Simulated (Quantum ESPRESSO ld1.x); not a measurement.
The numbers below are computed, except where a source is named.
One sound ld1.x (Quantum ESPRESSO 7.5) input for neutral einsteinium gives E = -33814.679 hartree in 37 iterations:

```
 &input
    zed=99.0,
    iswitch=1,
    rel=1,
    lsd=1,
    dft='PW',
    config='[Rn] 5f11 7s2',
    prefix='ld1',
    max_out_wfc=37,
    file_charge='ld1.rho',
 /
```

Changed or added lines, one case at a time, and what came of them:

- xmin=-14.0: usable despite the warning. The mesh starts very near the nucleus, where rounding noise provokes warnings (final residual 6e-13); the energy differs from the default mesh by -0.000971 hartree, which is rather the error of the default start.
- noscf=.true.: refused. The program stops in ld1_readin with "hydrogenic levels available only with lsd=0": noscf gives hydrogenic levels and needs lsd = 0.
- iswitch=0: refused. The program stops in ld1_readin with "wrong iswitch": iswitch takes 1 to 4.
- rmax=5000.0: harmless. The energy moves by less than 1e-5 hartree against the default mesh (-33814.679 hartree).
- zed=118.0: refused. The program stops in ld1_readin with "wrong nuclear charge zed: 118.00": zed must lie above 0 and at most 103.
- config='[Rn] 5f11 7s2 2d1': refused. The program stops in el_config with "main/angular quantum number mismatch": l must be smaller than n.
- dx=0.06: inaccurate. The radial step is too large to integrate the orbitals; the run ends without a warning, but the energy is off by -0.08845 hartree against the default mesh.
